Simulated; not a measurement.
Program: an electronic-structure code.

The input (input.yaml):

```yaml
crystal:
  periodic: [false, false, false]
  atoms:
    - { symbol: C, position_ang: [-0.471158, -2.466171, -0.019326] }
    - { symbol: S, position_ang: [-1.147632, -1.035711, 0.893635] }
    - { symbol: C, position_ang: [-0.176958, 0.311483, 0.082089] }
    - { symbol: C, position_ang: [-0.549524, 0.521518, -1.4217] }
    - { symbol: C, position_ang: [1.347402, 0.336367, 0.387907] }
    - { symbol: C, position_ang: [1.29478, 1.466867, 1.113058] }
    - { symbol: C, position_ang: [-0.225613, 1.654436, 0.957652] }
    - { symbol: H, position_ang: [-0.731249, -2.45118, -1.090386] }
    - { symbol: H, position_ang: [-0.905595, -3.376651, 0.420182] }
    - { symbol: H, position_ang: [0.625192, -2.53608, 0.06873] }
    - { symbol: H, position_ang: [0.002573, 1.380758, -1.834028] }
    - { symbol: H, position_ang: [-0.293989, -0.367664, -2.018451] }
    - { symbol: H, position_ang: [-1.628982, 0.712649, -1.528064] }
    - { symbol: H, position_ang: [2.157895, -0.34356, 0.094821] }
    - { symbol: H, position_ang: [2.044189, 2.067296, 1.645434] }
    - { symbol: H, position_ang: [-0.813928, 1.573984, 1.889784] }
    - { symbol: H, position_ang: [-0.546602, 2.55146, 0.398864] }
magnetization:
  spin_polarized: true
basis:
  gaussian: { orbitals: STO-3G }
hamiltonian:
  xc: b3lyp
md:
  timestep: 0.25
  n_steps: 25
  ensemble: nve
  temperature: 1500.0
  initial_velocities: maxwell_boltzmann
  seed: 842823
  temperature_schedule: [{ n_steps: 10, end_temperature: 100.0 }]
```

Run as:

```bash
$ dft run input.yaml --threads 1 --pin off --max-ram 2048MiB --backend cpu --events-out ev --progress --plain --runs-dir out
```

**Question.** Does this input run?

**Answer.** The program refused the input.

```
Error: invalid value for `md.temperature_schedule`: only applies to ensemble: nvt_langevin, nvt_nose_hoover or npt_langevin, whose set-point it moves — drop it or switch ensemble
```

Time and hardware: the B3LYP/STO-3G dynamics run behind this (17 atoms in its input) lasted 0.03 s of wall time on one thread of Arm Neoverse V1. The host was shared, and the program was a development build.
